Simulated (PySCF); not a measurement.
Trends in electronic spectra. Method: TDDFT wB97X-D/def2-SVPD, vertical, gas phase, core orbitals frozen in the response in PySCF 2.14.0, density-fitted response routines. Geometries: GFN2-xTB; one conformer of each isolated species. Triplets are in the Tamm–Dancoff approximation.

Task: Rank by computed S1–T1 gap, lowest first.
A. `COC(C)(C)C(=O)Cl`
B. `C=C1OCC=C[SiH2]O1`
C. `Cc1ccccc1`
D. `C#CCC(=C)C=C`

Result: A (0.47 eV), C (1.23 eV), B (1.57 eV), D (2.48 eV).

```tsv
SMILES	S1−T1 (eV)	S1 (eV)	T1 (eV)	S1 mainly	T1 mainly	f(S1)
COC(C)(C)C(=O)Cl	0.47	4.84	4.37	H→L (74%)	H→L (69%)	0.001
Cc1ccccc1	1.23	5.49	4.25	H→L (49%)	H→L+1 (41%)	0.003
C=C1OCC=C[SiH2]O1	1.57	5.92	4.35	H→L (94%)	H-1→L (84%)	0.015
C#CCC(=C)C=C	2.48	5.87	3.39	H→L (96%)	H→L (93%)	0.505
```

H and L stand for HOMO and LUMO. For `Cc1ccccc1` and `C=C1OCC=C[SiH2]O1` the leading configurations of S1 and T1 differ. Singlets come from full response and triplets from the Tamm–Dancoff approximation.

Timing: 4 timed runs behind this (TDDFT wB97X-D/def2-SVPD; inputs of 15 to 17 atoms) needed 40 s to 2.7 min of wall time each, on one thread of Arm Neoverse N1 or Arm Neoverse V1 (where recorded). Some hosts were shared, so the times are rough.
